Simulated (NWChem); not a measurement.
System: C6H10AlN; SMILES of its parts [AlH2][CH3].c1ccccn1

Input file for NWChem:

```
start job
memory heap 200 mb stack 900 mb global 1100 mb
geometry units angstroms noautosym nocenter noautoz
  Al    -0.711858    -2.029846    -0.007720
  H     -1.568139    -2.085805    -1.372456
  H     -1.589400    -2.088363     1.343369
  C      1.060048    -2.919313     0.004571
  H      1.673985    -2.697434    -0.886069
  H      0.915809    -4.014250     0.007984
  H      1.665055    -2.690581     0.899576
  C      0.273512     2.709763     0.001301
  C     -1.038535     2.239135     0.004155
  C     -1.254018     0.867645     0.002813
  N     -0.245498    -0.012884    -0.001270
  C      1.015105     0.433352    -0.003836
  C      1.318782     1.790480    -0.002682
  H      0.477937     3.783197     0.002265
  H     -1.889080     2.922800     0.007492
  H     -2.262215     0.443029     0.005291
  H      1.795442    -0.331728    -0.006808
  H      2.361238     2.113204    -0.004891
end
basis spherical
  Al library 6-31g*
  H library 6-31g*
  C library 6-31g*
  N library 6-31g*
end
dft
  xc b3lyp
  iterations 150
end
property
  efieldgrad
end
task dft property
```

Excerpt of the output:

```
             Northwest Computational Chemistry Package (NWChem) 7.3.0
             --------------------------------------------------------

                             Geometry "geometry" -> ""
                             -------------------------

 Output coordinates in angstroms (scale by  1.889725989 to convert to a.u.)

  No.       Tag          Charge          X              Y              Z
 ---- ---------------- ---------- -------------- -------------- --------------
    1 Al                  13.0000    -0.71185800    -2.02984600    -0.00772000
    2 H                    1.0000    -1.56813900    -2.08580500    -1.37245600
    3 H                    1.0000    -1.58940000    -2.08836300     1.34336900
    4 C                    6.0000     1.06004800    -2.91931300     0.00457100
    5 H                    1.0000     1.67398500    -2.69743400    -0.88606900
    6 H                    1.0000     0.91580900    -4.01425000     0.00798400
    7 H                    1.0000     1.66505500    -2.69058100     0.89957600
    8 C                    6.0000     0.27351200     2.70976300     0.00130100
    9 C                    6.0000    -1.03853500     2.23913500     0.00415500
   10 C                    6.0000    -1.25401800     0.86764500     0.00281300
   11 N                    7.0000    -0.24549800    -0.01288400    -0.00127000
   12 C                    6.0000     1.01510500     0.43335200    -0.00383600
   13 C                    6.0000     1.31878200     1.79048000    -0.00268200
   14 H                    1.0000     0.47793700     3.78319700     0.00226500
   15 H                    1.0000    -1.88908000     2.92280000     0.00749200
   16 H                    1.0000    -2.26221500     0.44302900     0.00529100
   17 H                    1.0000     1.79544200    -0.33172800    -0.00680800
   18 H                    1.0000     2.36123800     2.11320400    -0.00489100

 Effective nuclear repulsion energy (a.u.)     399.9832896779

                              NWChem Property Module
                              ----------------------

  itol2e modified to match energy
  convergence criterion.

                                 NWChem DFT Module
                                 -----------------

[...]

          -----------------------
          Electric field gradient
          -----------------------

 1 a.u. = 0.324123 10**(16) esu/cm**3  ( or statvolts/cm**2 ) = 0.97174 10**(22) v/m**2

 ------------------------------------------------------------
   Atom      X         Y         Z
 ------------------------------------------------------------
    1 Al  -1.34522  -3.83585  -0.01459
 ------------------------------------------------------------

 Electric field gradient in molecular frame (a.u.)
         XX             YY             ZZ             XY             XZ             YZ
 ------------------------------------------------------------------------------------------
        0.297849      -0.599614       0.301765      -0.264590      -0.000208      -0.002541

 Principal components (a.u.) and orientation
 of principal axis w.r.t. absolute frame                      Asymmetry parameter eta
 --------------------------------------------------------------------------------------
       -0.671819       0.370051       0.301768                       0.101638

        0.263242       0.964702      -0.007291
        0.964726      -0.263254      -0.000678
        0.002574       0.006855       0.999973

 ------------------------------------------------------------
   Atom      X         Y         Z
 ------------------------------------------------------------
    2 H   -2.96335  -3.94160  -2.59357
 ------------------------------------------------------------

 Electric field gradient in molecular frame (a.u.)
         XX             YY             ZZ             XY             XZ             YZ
 ------------------------------------------------------------------------------------------
        0.010305       0.050863      -0.061169      -0.002655      -0.075030      -0.004631

 Principal components (a.u.) and orientation
 of principal axis w.r.t. absolute frame                      Asymmetry parameter eta
 --------------------------------------------------------------------------------------
       -0.108716       0.057683       0.051034                       0.061157

        0.533510       0.844499      -0.046790
        0.033403       0.034240       0.998855
        0.845134      -0.534462      -0.009941

 ------------------------------------------------------------
   Atom      X         Y         Z
 ------------------------------------------------------------
    3 H   -3.00353  -3.94643   2.53860
 ------------------------------------------------------------

 Electric field gradient in molecular frame (a.u.)
         XX             YY             ZZ             XY             XZ             YZ
 ------------------------------------------------------------------------------------------
        0.007965       0.050779      -0.058744      -0.002842       0.076103       0.004793

 Principal components (a.u.) and orientation
 of principal axis w.r.t. absolute frame                      Asymmetry parameter eta
 --------------------------------------------------------------------------------------
       -0.108675       0.057710       0.050965                       0.062071

       -0.546700       0.835877      -0.049282
       -0.034889       0.036066       0.998740
        0.836601       0.547731       0.009445

 ------------------------------------------------------------
   Atom      X         Y         Z
 ------------------------------------------------------------
    4 C    2.00320  -5.51670   0.00864
 ------------------------------------------------------------

[...]
```

Level: B3LYP/6-31G* (spherical d). Coordinates come from a PBE0/def2-SVP optimisation. Not confirmed as a minimum by frequencies. NWChem prints the field gradient with the sign opposite to the second derivative of the potential.
